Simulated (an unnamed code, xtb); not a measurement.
## Isomers of C3H7FGeO2 in order of energy

3 gas-phase structures of C3H7FGeO2, from a drawn sample of its isomers (lower ones may exist). Each was relaxed with GFN2-xTB; where two conformers were screened, the lower at r2SCAN-D4/def2-SVP is listed:

A. `FC[C@@H]1C[O][GeH2][O]1`, a singlet
B. `CC(=O)O[C@H](F)[GeH3]`, a singlet
C. `C=C([O][GeH3])OCF`, a singlet

Which do you expect lowest at r2SCAN-D4/def2-SVP, and how would the others follow?

Calculated order at r2SCAN-D4/def2-SVP: A (0.0), B (9.0), C (24.7) kcal/mol.

Energies above the lowest of each column, in kcal/mol; the last columns are at B3LYP/def2-SVP geometries:

```
structure  GFN2-xTB  HF/STO-3G  r2SCAN-D4/def2-SVP  B3LYP/def2-SVP  CCSD(T)/def2-SVP + ΔMP2/def2-TZVPP
        A       0.0        0.0                 0.0             0.0                                 0.0
        B      17.4       26.0                 9.0             7.6                                16.6
        C      23.5       38.8                24.7            21.2                                28.4
```

Every level run on A puts it lowest or level with the lowest. Flexible structures stand in one conformer each, not always the lowest. The ΔMP2 step shifts differences by up to 5.8 kcal/mol, which makes them less sure. ΔMP2 is the change of the MP2 energy from the smaller to the larger basis.

Programs: unnamed code, xtb 6.7.1.

Wall time of the runs with 14 atoms in the input: unnamed code (15 runs), 0.26 to 51 s each. They ran on 4 threads of Arm Neoverse V1. The times give a sense of scale. The hosts were shared with other jobs. The unnamed code was a development build.
